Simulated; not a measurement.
The plutonium ion Pu84+, configuration [Ne] (the NIST ground configuration). Calculated with a radial shooting solver on a logarithmic mesh with Libxc functionals: scalar-relativistic Kohn-Sham, LDA (Slater exchange, VWN5 correlation), spin-polarised, spherical densities, finite nucleus; Fermi nuclear charge, rms radius 5.8948 fm. Some entries of the table are withheld. Estimate them.

orbital  occ.  eigenvalue (hartree)  r(max) (bohr)  <r> (bohr)
1s          2                   (1)       0.007820     0.01322
2s          2             -1153.295            (2)     0.05481
2p          6                   (3)        0.03974         (4)

Answer. 
(1) 1s eigenvalue (hartree): -4812.135
(2) 2s r(max) (bohr): 0.04643
(3) 2p eigenvalue (hartree): -1007.085
(4) 2p <r> (bohr): 0.05108

Run time: the calculation behind this took 0.08 s on one thread (processor not recorded).
